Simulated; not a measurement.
Reaction (redistribution): `O[SiH](P)S` + `C[SiH](F)[SiH2]N` → `N[SiH2][SiH](O)S` + `C[SiH](F)P`

Calculated with an electronic-structure code (gas phase, PBE0-D4/def2-TZVP geometries, no zero-point term in ΔE). CCSD(T)/CBS adds triple-zeta CCSD(T) − MP2 to the extrapolated MP2 energy (def2 sets, frozen cores). Functionals use def2-TZVPP. B3LYP here is the variant with VWN-RPA as its local correlation; programs differ in this. One conformer a species, not always the lowest.

| level | ΔE (eV) |
| --- | --- |
| B3LYP-D4 | -0.06 |
| PBE0 | -0.05 |
| HF/def2-QZVPP | -0.02 |
| MP2/CBS(def2) | -0.05 |

What does CCSD(T)/CBS give? (An estimate is asked.)

The program gave: -0.05 eV. The listed levels differ from it by -0.01, 0.00, 0.03, 0.00 eV.

Largest T1 diagnostic among the species: 0.013.

In def2-TZVPP, CCSD(T) changes the Hartree–Fock value by −0.03 eV (the triples alone add −0.01 eV) and MP2 changes it by −0.03 eV.

CCSD(T)/CBS has its own doubt, a few kJ/mol and more with outer-core shells, so smaller differences from it don't rank the levels.

Wall times of runs on species here (9 to 13 atoms): PBE0-D4/def2-TZVPP single point (4 runs), 3.8 to 4.7 s each; CCSD(T)/def2-TZVPP single point (4 runs), 2 to 4.4 min each. They ran on 2 to 4 threads of Arm Neoverse V1 or Arm Neoverse V2. The hosts were shared, so the times are rough. The program was a development build.
